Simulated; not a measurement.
A set of 12 reactions (group exchange), with CCSD(T)/CBS values in kJ/mol:

```tsv
reaction	ΔE
`C=C[SiH](F)O[SiH3]` + `C1=CC1` → `C=CC1=CC1` + `F[SiH2]O[SiH3]`	5.7
`O[SiH]([SiH3])S` + `CC1(F)C=C1` → `F[SiH]([SiH3])S` + `CC1(O)C=C1`	-32.7
`F[SiH2]CC[SiH3]` + `CNBF` → `CNB(F)[SiH3]` + `CC[SiH2]F`	10.0
`N[SiH](Cl)N[SiH3]` + `CCl` → `N[SiH](Cl)CCl` + `N[SiH3]`	81.8
`C=C(Cl)CC` + `F[SiH2]I` → `CC[SiH](F)I` + `C=CCl`	-28.4
`F[CH2][GeH]([F])[SiH3]` + `[AlH2][CH2]Cl` → `[F][GeH]([AlH2])[SiH3]` + `FCCCl`	-37.0
`BCC(C)=O` + `[CH3][AlH][CH3]` → `B[CH2][Al]([CH3])[CH3]` + `CC=O`	-56.3
`O=C[SeH]` + `[SiH3]Cl` → `Cl[SiH2][SeH]` + `C=O`	-62.5
`[SeH]C1BO1` + `F[SiH2]F` → `F[SiH](F)[SeH]` + `B1CO1`	-99.5
`CCBB[SiH3]` + `C=CC=C` → `C=CC(=C)[SiH3]` + `BBCC`	-1.2
`[AlH2][SiH2]S` + `BC` → `B[CH2][AlH2]` + `[SiH3]S`	-33.1
`C[SiH2]O[SiH3]` + `CC(N)F` → `C[SiH2]C(N)F` + `CO[SiH3]`	212.6
```

Isolated molecules relaxed with PBE0-D4/def2-TZVP; ΔE leaves out vibrations. CCSD(T)/CBS adds triple-zeta CCSD(T) − MP2 to the extrapolated MP2 energy (def2 sets, frozen cores). This one scheme is used for every species. Functionals use def2-TZVPP. B3LYP here is the variant with VWN-RPA as its local correlation; programs differ in this. Elements past krypton have def2 core potentials. For Ge, I, Se outer-core shells are correlated without core-valence functions, which leaves a few kJ/mol of doubt a bond. Scalar relativity is left out up to krypton. Each species was taken in one conformer, which may not be the lowest.

Give the mean, mean absolute and largest difference (level minus CCSD(T)/CBS, kJ/mol) for: PBE-D4, r2SCAN-D4, B3LYP-D4, ωB97X-V, ωB97M-V, PBE0, HF/def2-TZVPP, MP2/def2-TZVPP, SCS-MP2/def2-TZVPP, CCSD/def2-TZVPP, HF/def2-QZVPP, HF/CBS(def2), MP2/CBS(def2), CCSD/CBS(def2). (Best estimate.)

The program gave:
```
             level  mean  mean absolute  largest
            PBE-D4  -1.3            9.4    -23.9
         r2SCAN-D4   0.4            5.0     18.9
          B3LYP-D4   0.7            4.0     13.7
           ωB97X-V   1.1            3.2     -8.5
           ωB97M-V   0.0            3.4     -6.2
              PBE0  -0.6            6.7     12.6
     HF/def2-TZVPP   4.1            7.2     20.1
    MP2/def2-TZVPP   0.2            4.8     -8.4
SCS-MP2/def2-TZVPP   1.3            4.3      8.5
   CCSD/def2-TZVPP   1.4            1.5      3.4
     HF/def2-QZVPP   4.3            7.3     20.1
      HF/CBS(def2)   4.3            7.3     20.1
     MP2/CBS(def2)  -0.7            4.1     -8.3
    CCSD/CBS(def2)   0.5            1.7     -4.0
```

The largest T1 diagnostic in the set is 0.016, for `B1CO1` (customary mark 0.02).

CCSD(T)/CBS is a level of theory with its own doubt, and the functionals carry their triple-zeta basis error, so these figures describe this set and don't rank the functionals.

Wall-clock times of runs on species here (4 to 15 atoms): PBE-D4/def2-TZVPP single point (48 runs), 0.35 to 6 s each on 2 to 4 threads, plus one NVIDIA H100 GPU for one of the runs; wB97X-V/def2-TZVPP single point (48 runs), 0.8 to 15 s each on 2 to 4 threads, plus one NVIDIA H100 GPU for one of the runs; PBE0-D4/def2-TZVP relaxation (48 runs), 1.4 s to 1.9 min each on 2 to 4 threads, plus one NVIDIA H100 GPU for 4 of the runs; PBE0-D4/def2-TZVP vibrational analysis (39 runs), 4 s to 6.1 min each on 2 to 4 threads, plus one NVIDIA H100 GPU for 2 of the runs. They ran on various AMD EPYC, Arm Neoverse and Intel Xeon processors (where recorded). Some hosts and some GPUs were shared with other jobs. The program was a development build.
